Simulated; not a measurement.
Reaction (ligand exchange at a B–C bond): `BC(F)[SiH2][SiH3]` + `[AlH2][SH]` → `B[S][AlH2]` + `FC[SiH2][SiH3]`

Computed with an electronic-structure code on PBE0-D4/def2-TZVP structures; ΔE is electronic, products minus reactants. CCSD(T)/CBS is the MP2 limit (def2-TZVPP, def2-QZVPP) plus CCSD(T) − MP2 in def2-TZVPP, frozen cores. This one scheme is used for every species. DFT in def2-TZVPP. Each species was taken in one conformer, which may not be the lowest.

| level | ΔE (kJ/mol) |
| --- | --- |
| r2SCAN-D4 | -57.0 |
| ωB97M-V | -58.6 |

Question: What does CCSD(T)/CBS give? (An estimate is asked.)

Answer: The calculation gave: -65.1 kJ/mol. The listed levels differ from it by 8.1, 6.5 kJ/mol.

Largest T1 diagnostic among the species: 0.014.

In def2-TZVPP, CCSD(T) changes the Hartree–Fock value by +11.4 kJ/mol (the triples alone add +0.9 kJ/mol) and MP2 changes it by +8.1 kJ/mol. From PBE to PBE0 (25 % exact exchange), in def2-TZVPP and without D4, ΔE moves by −4.0 kJ/mol.

CCSD(T)/CBS has its own doubt, a few kJ/mol and more with outer-core shells, so smaller differences from it don't rank the levels.

Wall times of runs on species here (5 to 13 atoms): PBE0-D4/def2-TZVPP single point (4 runs), 1.6 to 2.6 s each on 2 to 4 threads; CCSD(T)/def2-QZVPP single point, 59 s on 2 threads. They ran on various Arm Neoverse and Intel Xeon processors (where recorded). Some hosts were shared, and the program was a development build.
